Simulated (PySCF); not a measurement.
Isomers of C3H7N3Si.

All values: CAM-B3LYP/def2-SVPD (PySCF) at GFN2-xTB geometries, gas phase, one conformer each. Core orbitals are frozen in the response; Δα² is half the sum of the squared differences of the principal polarisabilities.

Question: Rank by polarisability anisotropy Δα, highest first.
A. `Cc1cnn([SiH3])n1`
B. `c1(nncn1C)[SiH3]`
C. `Cc1ncnn1[SiH3]`

Answer: A (5.91 Å³), B (5.01 Å³), C (4.58 Å³).

Question: Rank by HOMO–LUMO gap, highest first.
A. `Cn1cnnc1[SiH3]`
B. `c1([SiH3])nn[nH]c1C`
C. `CC1=NC=NN1[SiH3]`

Answer: C (9.69 eV), B (9.56 eV), A (9.39 eV).

All values together:

```json
{"SMILES": "Cc1cn([SiH3])nn1", "μ (D)": "4.16", "HOMO (eV)": "-8.55", "LUMO (eV)": "0.77", "α (Å³)": "11.81", "Δα (Å³)": "5.79"}
{"SMILES": "Cn1cnnc1[SiH3]", "μ (D)": "5.79", "HOMO (eV)": "-8.59", "LUMO (eV)": "0.80", "α (Å³)": "11.79", "Δα (Å³)": "5.01"}
{"SMILES": "Cn1nncc1[SiH3]", "μ (D)": "4.46", "HOMO (eV)": "-8.89", "LUMO (eV)": "0.59", "α (Å³)": "11.89", "Δα (Å³)": "4.95"}
{"SMILES": "Cc1ncnn1[SiH3]", "μ (D)": "3.15", "HOMO (eV)": "-8.85", "LUMO (eV)": "0.85", "α (Å³)": "11.46", "Δα (Å³)": "4.58"}
{"SMILES": "Cc1[nH]nnc1[SiH3]", "μ (D)": "4.85", "HOMO (eV)": "-8.67", "LUMO (eV)": "0.89", "α (Å³)": "11.92", "Δα (Å³)": "4.99"}
{"SMILES": "Cc1cnn([SiH3])n1", "μ (D)": "0.46", "HOMO (eV)": "-8.79", "LUMO (eV)": "0.81", "α (Å³)": "11.84", "Δα (Å³)": "5.91"}
```

Run times: 6 timed runs behind this (TDDFT CAM-B3LYP/def2-SVPD; inputs of 14 atoms) took 31 to 99 s of wall time each (median 41 s), on one thread of Arm Neoverse N1 or Arm Neoverse V1 (where recorded). Some hosts were shared with other jobs, which can slow a run.
